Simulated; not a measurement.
Reactions of C5H14FNSn (`[CH3][SnH]([F])[NH]C(C)(C)C`).

Gas-phase electronic energies from the program, PBE0-D4/def2-TZVP geometries. CCSD(T)/CBS adds triple-zeta CCSD(T) − MP2 to the extrapolated MP2 energy (def2 sets, frozen cores). This one scheme is used for every species, atoms too. No spin–orbit coupling; open shells (•) take unrestricted orbitals. Spin–orbit coupling would lower the free atoms: a little for C, F; strongly for Sn. Elements past krypton have def2 core potentials. For Br, Sn outer-core shells are correlated without core-valence functions, so the limit isn't a true one: a few kJ/mol of doubt a bond, and 10 to 20 or more in all where bonds break to atoms. Scalar relativity is left out up to krypton. Each species was taken in one conformer, which may not be the lowest.

Order these by ΔE at CCSD(T)/CBS, lowest first. (Best estimate.)
A. `[CH3][SnH]([F])[NH]C(C)(C)C` + H₂O → tert-butanol + `[CH3][SnH]([NH2])[F]`
B. `[CH3][SnH]([F])[NH]C(C)(C)C` → 5 C• + F• + 14 H• + N• + Sn•
C. `[CH3][SnH]([F])[NH]C(C)(C)C` + ethanol → `CC[O][SnH]([CH3])[F]` + tert-butylamine
D. `[CH3][SnH]([F])[NH]C(C)(C)C` + HBr → `[CH3][SnH]([F])[Br]` + tert-butylamine
E. `[CH3][SnH]([F])[NH]C(C)(C)C` → `[CH3][SnH]([NH2])[F]` + isobutene
F. `[CH3][SnH]([F])[NH]C(C)(C)C` → `[CH3][Sn][F]` + tert-butylamine
G. `[CH3][SnH]([F])[NH]C(C)(C)C` + H₂ → `[CH3][SnH2][F]` + tert-butylamine
H. `[CH3][SnH]([F])[NH]C(C)(C)C` + H₂S → `[CH3][SnH]([F])[SH]` + tert-butylamine

D (-106.3 kJ/mol), H (-61.2 kJ/mol), C (-26.3 kJ/mol), G (-6.3 kJ/mol), A (+10.3 kJ/mol), F (+30.4 kJ/mol), E (+75.7 kJ/mol), B (+8242.3 kJ/mol).

Largest T1 diagnostic: 0.015, for `[CH3][Sn][F]`.

Wall times of runs on species here (2 to 22 atoms): PBE0-D4/def2-TZVP relaxation (15 runs), 0.15 to 73 s each on 2 to 6 threads, plus one NVIDIA H100 GPU for 2 of the runs; PBE0-D4/def2-TZVP vibrational analysis (12 runs), 0.15 s to 5.1 min each on 2 to 4 threads. They ran on AMD EPYC 7R13 or Arm Neoverse V1 (where recorded). Some hosts and some GPUs were shared with other jobs. The program was a development build.
